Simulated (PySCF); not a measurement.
# Bonding in `C[N+](C)(C)[AlH2-][O][SiH3]`

Compound: C3H14AlNOSi.
Atom-mapped SMILES: `[CH3:1][N+:2]([CH3:3])([CH3:4])[AlH2-:5][O:6][SiH3:7]` (hydrogens: H8, H9, H10 on C1; H11, H12, H13 on C3; H14, H15, H16 on C4; H17, H18 on Al5; H19, H20, H21 on Si7)

Structure used (PBE0-D3(BJ)/def2-SVP), in Å, numbered top down from 1:
```
atom  x, y, z in Å
C1    -1.1080    1.2910   -0.3362
N2    -1.0059   -0.1570   -0.1208
C3    -0.8330   -0.4527    1.3071
C4    -2.1790   -0.8507   -0.6598
Al5    0.6637   -0.8386   -1.1163
O6     1.8509    0.1346   -0.2881
Si7    3.3112    0.7042    0.1746
H8    -1.2095    1.4931   -1.4113
H9    -0.1871    1.7702    0.0210
H10   -1.9793    1.7074    0.1988
H11    0.0920    0.0219    1.6602
H12   -0.7420   -1.5386    1.4452
H13   -1.6919   -0.0792    1.8916
H14   -2.2649   -0.6415   -1.7352
H15   -2.0576   -1.9343   -0.5227
H16   -3.1016   -0.5211   -0.1509
H17    0.6341   -2.3917   -0.7213
H18    0.3244   -0.3948   -2.6181
H19    3.4822    2.1363   -0.2342
H20    3.4475    0.6482    1.6673
H21    4.4417   -0.0802   -0.4183
```

Bond orders from the PBE0/pcSseg-1 density (PySCF). The structure is a single PBE0-D3(BJ)/def2-SVP conformer in the gas phase; no vibrational or solvent corrections.

Task: How far do the computed orders between heavy atoms stray from the drawn ones?

Result: The largest departure is 0.645, at N2–Al5 (drawn single, 0.355). Drawn single, order below 0.88: N2–Al5 (0.355) and Al5–O6 (0.713). The SMILES, with its formal charges, is one Lewis structure only.

Task: Give the Mayer order of every bond, beside its length.

Result: 
```tsv
bond	drawn as	length (Å)	Mayer order
C1–N2	single	1.467	0.899
N2–C3	single	1.468	0.898
N2–C4	single	1.466	0.903
N2–Al5	single	2.060	0.355
Al5–O6	single	1.744	0.713
O6–Si7	single	1.634	1.006
C1–H8	single	1.099	0.953
C1–H9	single	1.098	0.949
C1–H10	single	1.104	0.959
C3–H11	single	1.098	0.949
C3–H12	single	1.098	0.953
C3–H13	single	1.104	0.959
C4–H14	single	1.099	0.952
C4–H15	single	1.099	0.951
C4–H16	single	1.104	0.959
Al5–H17	single	1.603	0.847
Al5–H18	single	1.602	0.848
Si7–H19	single	1.499	0.914
Si7–H20	single	1.500	0.911
Si7–H21	single	1.498	0.920
```

Task: Sum the orders of all bonds at each heavy atom with more than one neighbour and set the sums beside the valence in the SMILES.

Result: C1 3.760 (drawn 4), N2 3.055 (drawn 4), C3 3.759 (drawn 4), C4 3.765 (drawn 4), Al5 2.763 (drawn 4), O6 1.719 (drawn 2), Si7 3.751 (drawn 4). Orders between atoms that aren't bonded are not in these sums.

For a closed shell the Mayer order of atoms A and B is Σ (PS)μν (PS)νμ over the basis functions μ on A and ν on B, with P the density and S the overlap matrix.

A run of the PBE0/pcSseg-1 NMR shielding calculation behind this (21 atoms in its input) took 30 s of wall time on one thread of Arm Neoverse V2, with a peak memory of 0.9 GiB. The host was shared with other jobs, which can slow a run.
